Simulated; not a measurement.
Os+, 75 electrons, occupied as [Kr] 4d10 4f14 5s2 5p4 5d6 6s1 5f2 (not the ground configuration). Calculated with a radial shooting solver on a logarithmic mesh with Libxc functionals: scalar-relativistic Kohn-Sham, PBE, spin-polarised, spherical densities, point nucleus; open shells are filled with parallel spins first (spin-orbit coupling, left out, can overturn this in heavy ions).

X-ray form factor f0, the Fourier transform of the density (f0(0) = 75):

sin(theta)/lambda (1/angstrom)  f0 (electrons)
0.05                                    73.257
0.1                                     70.292
0.15                                    67.187
0.2                                     63.763
0.25                                    60.223
0.3                                     56.782
0.4                                     50.504
0.5                                     45.079
0.6                                     40.386
0.8                                     32.668
1                                       26.706
1.25                                    21.385
1.5                                     17.977
2                                       14.176

Cost: the run behind this took 0.44 s of wall time on one thread (processor not recorded).
